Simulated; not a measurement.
Results of a calculation; reference values are marked as such.
Question: These are the eigenvalues of the occupied orbitals of an atom or ion with whole-number occupations (Ry). Level of theory: Dirac Kohn-Sham, exchange-only PBE, spin-unpolarised, spherical densities, finite nucleus; Fermi nuclear charge, rms radius of each element as measured or else 0.836 A^(1/3) + 0.57 fm (a radial shooting solver on a logarithmic mesh with Libxc functionals).

orbital  eigenvalue
1s1/2     -7981.918
2s1/2     -1877.164
2p1/2     -1835.459
2p3/2     -1614.696
3s1/2     -774.2788

Which element is it, and in what charge state? The configuration may be excited. Open shells, if any, fill j = l - 1/2 first.

Answer: Z = 87, francium, charge +76: Fr76+ in [Ne] 3s1. The list shows which subshells hold electrons but not how many an open one holds; the 1s level, -3991 hartree, gives Z - s = 89.3 by -(Z - s)^2/2, which with screening and relativity narrows Z to a few neighbours, and the depths of the outer levels then fix element, charge and occupations together.

Run time: the run behind this needed 0.05 s of wall time on one thread (processor not recorded).
